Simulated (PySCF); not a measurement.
Isomers of C2H6O2. Gas-phase values, no solvent. One relaxed conformer stands for each flexible species; it need not be the lowest. Strings in code marks are SMILES.

Level of theory: PBE-D3(BJ)/def2-TZVP // PBE0-D3(BJ)/def2-TZVP (PySCF 2.14.0). 

```csv
species,HOMO (eV),HOMO–LUMO gap (eV)
"`OC(C)O` (O–C–O–H torsion 74°, O–C–O–H torsion -74°)",-6.56,…
`C(CO)O`,-6.06,5.93
"`COCO` (C–O–C–O torsion 68°, O–C–O–H torsion 64°)",-6.26,6.62
```

Question: Fill in the missing entries.

Answer: 
- `OC(C)O` (O–C–O–H torsion 74°, O–C–O–H torsion -74°), HOMO–LUMO gap (eV): 6.25
